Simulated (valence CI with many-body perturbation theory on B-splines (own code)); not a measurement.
E1 line list for Fl9+

Method: relativistic CI+MBPT: five valence electrons over a frozen Dirac-Fock core [Rn] 5f14, a basis of 7 s, 7 p, 8 d, 6 f, 4 g, 1 h functions for each j, with the one-electron correlation potential Σ1, the two-electron term Σ2, the three-electron term Σ3, Breit, model QED; selected CI, second order for the rest, scaled by the run's own slope (own B-spline code, finite nucleus).

No measured spectrum was set against this ion. As an estimate, terms of the open shell hold to 2 to 4 % of their energy, and close levels can change places. Among the levels kept, up to 1400 cm⁻¹ of a level comes from second order outside the variational space, and about a tenth of that is noise between levels of different J, which matters for small intervals. Excitations out of the core, of the other parity, are not computed and may begin above about 41.2 eV (a cautious bound); beyond it only levels of the ground parity were kept, without lifetimes. The start configuration was taken from a lighter ion of the sequence.

Lines 51 to 100 of 518 in falling wavelength, among levels below 332690 cm⁻¹, chosen from the strongest by gf and those to the six lowest levels. Wavelengths and rates use the calculated energies, so an error of 2000 cm⁻¹ moves a line at 108.0 nm by 2.2 % and its rate by three times that or more. Electric multipoles are in the length gauge, E1 and E2 with the static RPA response of the core. Weak lines are less certain than strong ones. Lines between different terms over intervals too small for the method are left out, as are lines whose strength nearly cancels. The highest levels of a list are the least certain.

Levels are named by their leading jj configuration (3d3/2^4 stands for four electrons in 3d with j = 3/2), which in mixed levels can hold well under half, so a name can repeat and another be missing. Letters in brackets count levels of one name in rising energy.

```tsv
λ vac (nm)	Upper	Lower	A (s⁻¹)	S (a.u.) with core polarisation	S without
108.0	(6d3/2^2 6d5/2^2 7p1/2) J=5/2 [a]	(6d3/2^2 6d5/2^2 7s) J=7/2 [d]	1.16e+07	4.34e-02	5.95e-02
107.3	(6d3/2^3 6d5/2 7p1/2) J=7/2 [b]	(6d3/2^2 6d5/2^2 7s) J=9/2 [a]	6.64e+06	3.24e-02	4.43e-02
107.0	(6d3/2^3 6d5/2 7p1/2) J=5/2 [b]	(6d3/2^2 6d5/2^2 7s) J=7/2 [a]	1.20e+07	4.36e-02	5.89e-02
106.4	(6d3/2^2 6d5/2^2 7p1/2) J=7/2 [b]	(6d3/2^2 6d5/2^2 7s) J=5/2 [e]	7.99e+06	3.80e-02	5.22e-02
106.0	(6d3/2^2 6d5/2^2 7p1/2) J=9/2 [c]	(6d3/2^2 6d5/2^2 7s) J=7/2 [e]	1.56e+07	9.17e-02	1.27e-01
105.0	(6d3/2^2 6d5/2^2 7p1/2) J=11/2 [a]	(6d3/2^2 6d5/2^2 7s) J=9/2 [d]	1.09e+07	7.48e-02	1.02e-01
104.9	(6d3/2^3 6d5/2 7p1/2) J=5/2 [b]	(6d3/2^2 6d5/2^2 7s) J=5/2 [a]	1.23e+07	4.19e-02	5.71e-02
102.1	(6d3/2^2 6d5/2^2 7p1/2) J=5/2 [a]	(6d3/2^2 6d5/2^2 7s) J=7/2 [c]	1.19e+07	3.73e-02	5.15e-02
101.3	(6d3/2^2 6d5/2^2 7p1/2) J=1/2 [a]	(6d3/2^2 6d5/2^2 7s) J=1/2 [b]	5.72e+07	5.87e-02	7.99e-02
100.6	(6d3/2^2 6d5/2^2 7p1/2) J=7/2 [a]	(6d3/2^2 6d5/2^2 7s) J=9/2 [c]	2.43e+07	9.76e-02	1.35e-01
100.2	(6d3/2^2 6d5/2^2 7p1/2) J=7/2 [b]	(6d3/2^2 6d5/2^2 7s) J=5/2 [d]	4.35e+07	1.73e-01	2.38e-01
100.1	(6d3/2^2 6d5/2^2 7p1/2) J=7/2 [a]	(6d3/2^2 6d5/2^2 7s) J=7/2 [c]	1.09e+07	4.33e-02	5.91e-02
99.89	(6d3/2^2 6d5/2^2 7p1/2) J=9/2 [a]	(6d3/2^2 6d5/2^2 7s) J=11/2 [b]	1.70e+07	8.38e-02	1.15e-01
99.78	(6d3/2^2 6d5/2^2 7p1/2) J=5/2 [c]	(6d3/2^2 6d5/2^2 7s) J=5/2 [e]	8.60e+06	2.53e-02	3.53e-02
99.74	(6d3/2^2 6d5/2^2 7p1/2) J=3/2 [a]	(6d3/2^2 6d5/2^2 7s) J=5/2 [c]	1.01e+07	1.97e-02	2.67e-02
99.63	(6d3/2^2 6d5/2^2 7p1/2) J=9/2 [b]	(6d3/2^2 6d5/2^2 7s) J=9/2 [d]	1.98e+07	9.67e-02	1.33e-01
99.34	(6d3/2^2 6d5/2^2 7p1/2) J=3/2 [b]	(6d3/2^2 6d5/2^2 7s) J=5/2 [d]	5.29e+07	1.02e-01	1.41e-01
99.15	(6d3/2^2 6d5/2^2 7p1/2) J=5/2 [c]	(6d3/2^2 6d5/2^2 7s) J=3/2 [d]	5.26e+06	1.52e-02	2.08e-02
98.87	(6d3/2^2 6d5/2^2 7p1/2) J=9/2 [a]	(6d3/2^2 6d5/2^2 7s) J=9/2 [c]	6.28e+06	2.99e-02	4.14e-02
98.55	(6d3/2^2 6d5/2^2 7p1/2) J=3/2 [b]	(6d3/2^2 6d5/2^2 7s) J=3/2 [c]	9.21e+06	1.74e-02	2.37e-02
98.36	(6d3/2^2 6d5/2^2 7p1/2) J=9/2 [a]	(6d3/2^2 6d5/2^2 7s) J=7/2 [c]	1.18e+08	5.55e-01	7.59e-01
98.23	(6d3/2^2 6d5/2^2 7p1/2) J=5/2 [b]	(6d3/2^2 6d5/2^2 7s) J=3/2 [c]	3.66e+07	1.03e-01	1.42e-01
98.17	(6d3/2^2 6d5/2^2 7p1/2) J=5/2 [a]	(6d3/2^2 6d5/2^2 7s) J=5/2 [c]	8.09e+06	2.27e-02	3.14e-02
98.01	(6d3/2^2 6d5/2^2 7p1/2) J=3/2 [a]	(6d3/2^2 6d5/2^2 7s) J=5/2 [b]	5.11e+07	9.49e-02	1.31e-01
97.99	(6d3/2^2 6d5/2^2 7p1/2) J=1/2 [b]	(6d3/2^2 6d5/2^2 7s) J=3/2 [d]	1.72e+07	1.60e-02	2.23e-02
97.96	(6d3/2^3 6d5/2 7p1/2) J=5/2 [a]	(6d3/2^3 6d5/2 7s) J=5/2 [b]	9.11e+06	2.54e-02	3.54e-02
97.90	(6d3/2^3 6d5/2 7p1/2) J=1/2	(6d3/2^3 6d5/2 7s) J=1/2	1.31e+08	1.21e-01	1.66e-01
97.87	(6d3/2^2 6d5/2^2 7p1/2) J=7/2 [b]	(6d3/2^2 6d5/2^2 7s) J=7/2 [d]	1.35e+07	5.01e-02	6.82e-02
97.85	(6d3/2^2 6d5/2^2 7p1/2) J=3/2 [a]	(6d3/2^2 6d5/2^2 7s) J=3/2 [b]	4.74e+07	8.77e-02	1.20e-01
97.14	(6d3/2^2 6d5/2^2 7p1/2) J=7/2 [a]	(6d3/2^2 6d5/2^2 7s) J=9/2 [b]	1.89e+07	6.84e-02	9.34e-02
96.49	(6d3/2^2 6d5/2^2 7p1/2) J=5/2 [a]	(6d3/2^2 6d5/2^2 7s) J=5/2 [b]	4.32e+07	1.15e-01	1.59e-01
96.33	(6d3/2^2 6d5/2^2 7p1/2) J=5/2 [a]	(6d3/2^2 6d5/2^2 7s) J=3/2 [b]	7.80e+07	2.06e-01	2.82e-01
96.31	(6d3/2^2 6d5/2^2 7p1/2) J=7/2 [a]	(6d3/2^2 6d5/2^2 7s) J=5/2 [c]	4.96e+07	1.75e-01	2.40e-01
96.17	(6d3/2^2 6d5/2^2 7p1/2) J=7/2 [c]	(6d3/2^2 6d5/2^2 7s) J=9/2 [d]	1.11e+07	3.91e-02	5.50e-02
96.01	(6d3/2^3 6d5/2 7p1/2) J=7/2 [a]	(6d3/2^3 6d5/2 7s) J=5/2 [b]	3.02e+08	1.06e+00	1.45e+00
95.89	(6d3/2^2 6d5/2^2 7p1/2) J=1/2 [a]	(6d3/2^2 6d5/2^2 7s) J=3/2 [b]	5.76e+07	5.01e-02	6.95e-02
94.94	(6d3/2^3 6d5/2 7p1/2) J=5/2 [a]	(6d3/2^3 6d5/2 7s) J=3/2 [b]	3.82e+08	9.68e-01	1.33e+00
94.69	(6d3/2^2 6d5/2^2 7p1/2) J=7/2 [a]	(6d3/2^2 6d5/2^2 7s) J=5/2 [b]	1.80e+08	6.02e-01	8.27e-01
94.38	(6d3/2^3 6d5/2 7p1/2) J=3/2 [b]	(6d3/2^3 6d5/2 7s) J=5/2 [b]	1.30e+08	2.15e-01	2.95e-01
93.66	(6d3/2^2 6d5/2^2 7p1/2) J=5/2 [a]	(6d3/2^2 6d5/2^2 7s) J=7/2 [b]	3.26e+07	7.94e-02	1.09e-01
93.62	(6d3/2^2 6d5/2^2 7p1/2) J=5/2 [c]	(6d3/2^2 6d5/2^2 7s) J=3/2 [c]	2.41e+08	5.85e-01	8.04e-01
93.50	(6d3/2^2 6d5/2^2 7p1/2) J=11/2 [a]	(6d3/2^2 6d5/2^2 7s) J=9/2 [c]	1.15e+08	5.55e-01	7.59e-01
93.43	(6d3/2^2 6d5/2^2 7p1/2) J=7/2 [b]	(6d3/2^2 6d5/2^2 7s) J=9/2 [c]	1.38e+07	4.45e-02	6.17e-02
93.23	(6d3/2^2 6d5/2^2 7p1/2) J=9/2 [b]	(6d3/2^2 6d5/2^2 7s) J=7/2 [d]	2.03e+08	8.13e-01	1.12e+00
93.15	(6d3/2^3 6d5/2 7p1/2) J=5/2 [a]	(6d3/2^3 6d5/2 7s) J=7/2 [b]	8.85e+07	2.12e-01	2.92e-01
93.06	(6d3/2^3 6d5/2 7p1/2) J=3/2 [a]	(6d3/2^3 6d5/2 7s) J=1/2	4.05e+08	6.44e-01	8.81e-01
92.98	(6d3/2^2 6d5/2^2 7p1/2) J=7/2 [b]	(6d3/2^2 6d5/2^2 7s) J=7/2 [c]	1.61e+07	5.12e-02	7.18e-02
92.59	(6d3/2^2 6d5/2^2 7p1/2) J=1/2 [b]	(6d3/2^2 6d5/2^2 7s) J=3/2 [c]	1.34e+08	1.05e-01	1.43e-01
92.37	(6d3/2^3 6d5/2 7p1/2) J=9/2	(6d3/2^3 6d5/2 7s) J=7/2 [b]	4.71e+08	1.83e+00	2.51e+00
92.27	(6d3/2^2 6d5/2^2 7p1/2) J=5/2 [c]	(6d3/2^2 6d5/2^2 7s) J=7/2 [d]	4.02e+07	9.35e-02	1.28e-01
```

Time and hardware: the calculation behind this took 22 min of wall time on one thread of Intel Xeon at 2.3 GHz. The host was shared with other jobs, which can slow a run.
